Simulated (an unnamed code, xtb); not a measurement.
# Relative energy of two isomers of C4H6GeO

We compare I, `[GeH3][c]1ccco1`, a singlet, with II, `C=[C]1C=C[O][GeH2]1`, a singlet. Both are isolated molecules in the gas phase, relaxed with PBE0-D3(BJ)/def2-SVP.

I (Å):

```xyz
12

C    -0.7616    0.6626   -0.0549
C     0.4370    1.2752   -0.3116
C     1.0532    0.5437   -1.3724
C     0.1833   -0.4596   -1.6810
Ge   -2.1740    1.0277    1.2127
O    -0.9073   -0.3964   -0.8963
H    -1.7468    2.2633    2.0199
H    -3.4951    1.3104    0.4773
H    -2.3733   -0.1722    2.1542
H     0.8311    2.1503    0.2016
H     2.0146    0.7370   -1.8431
H     0.2053   -1.2656   -2.4106
```

II (Å):

```xyz
12

C    -2.3240    1.4136    0.3295
C    -1.1233    0.9389   -0.0439
C     0.0425    1.6943   -0.4797
C     1.1387    0.9643   -0.8023
Ge   -0.5209   -0.9078   -0.1338
O     1.1398   -0.3728   -0.7218
H    -2.5293    2.4899    0.3336
H    -3.1411    0.7586    0.6427
H     0.0416    2.7843   -0.5454
H     2.0850    1.3964   -1.1450
H    -1.1268   -1.8125   -1.2165
H    -0.3227   -1.6671    1.1861
```

Quicker runs give these differences E(II) − E(I): GFN2-xTB +41.3 kJ/mol; HF/STO-3G +64.8 kJ/mol (at GFN2-xTB geometries); r2SCAN-D4/def2-SVP −17.6 kJ/mol (at GFN2-xTB geometries).

**Question.** Which of the two would you expect CCSD(T)/def2-SVP + ΔMP2/def2-TZVPP electronic energies to favour?

**Answer.** Structure II; the calculation gives E(II) − E(I) = −33.4 kJ/mol.

Level by level:

| level | geometry | E(II) − E(I) (kJ/mol) | departure from the last row (kJ/mol) | job, with rough time for the two |
| --- | --- | --- | --- | --- |
| GFN2-xTB | GFN2-xTB | +41.3 | +74.7 | optimisation |
| HF/STO-3G | GFN2-xTB | +64.8 | +98.1 | single point, 0.48 s |
| r2SCAN-D4/def2-SVP | GFN2-xTB | −17.6 | +15.7 | single point, 4.5 s |
| PBE0-D3(BJ)/def2-SVP | PBE0-D3(BJ)/def2-SVP | −10.4 | +22.9 | optimisation, 42 s |
| HF/def2-SVP | PBE0-D3(BJ)/def2-SVP | −25.6 | +7.8 | part of the CCSD(T) run |
| MP2/def2-SVP | PBE0-D3(BJ)/def2-SVP | −5.3 | +28.1 | part of the CCSD(T) run |
| CCSD(T)/def2-SVP | PBE0-D3(BJ)/def2-SVP | −15.7 | +17.6 | single point |
| CCSD(T)/def2-SVP + ΔMP2/def2-TZVPP | PBE0-D3(BJ)/def2-SVP | −33.4 |  | single point, 67 s |

As drawn, II has 2 C=C, 1 C–C, 1 C–O, 1 Ge–O, 1 C–H in place of 3 C∷C, 2 C∷O, 1 Ge–H (∷ is an aromatic bond). Structure I has a 5-membered ring (with an aromatic ring), II a 5-membered ring.

GFN2-xTB, HF/STO-3G put the two in the other order. The largest departure from CCSD(T)/def2-SVP + ΔMP2/def2-TZVPP is that of HF/STO-3G, 98.1 kJ/mol. The last row adds to CCSD(T) the change of the MP2 difference between the two basis sets, here −17.6 kJ/mol, a large step that makes the value less sure.

With thermal terms from frequencies at re-optimised GFN2-xTB minima (ideal gas, soft modes damped towards free rotors, one conformer each, 298.15 K, 1 atm): on the last row, ΔE + ΔZPE = −33.1, ΔH = −33.1, ΔG = −30.8 kJ/mol.

The correlated steps freeze 14 core orbitals; the filled d shell of Ge is correlated, in a basis made for valence electrons. Codes used: unnamed code, xtb 6.7.1; the last row on 4 threads of Arm Neoverse V1 on a shared host.
